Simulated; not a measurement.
potassium atom (K), doublet.

Here is a job for the program.
Input:
```yaml
crystal:
  periodic: [false, false, false]
  atoms:
    - {symbol: K, position_ang: [0.00000000, 0.00000000, 0.00000000]}
basis:
  gaussian:
    orbitals: 6-31G__.json
hamiltonian:
  xc: {name: wB97X}
magnetization: {spin_polarized: true, initial_magnetization: 1}
```
The basis file holds 6-31G** in the JSON format of the Basis Set Exchange.

### Question
Predict the <S^2> from WB97X/6-31G**.

### Answer
0.750

### Question
Estimate the total energy that WB97X/6-31G** returns for this input.

### Answer
-599.8680 Eh

### Question
What is the computed number of basis functions (WB97X/6-31G**)?

### Answer
35
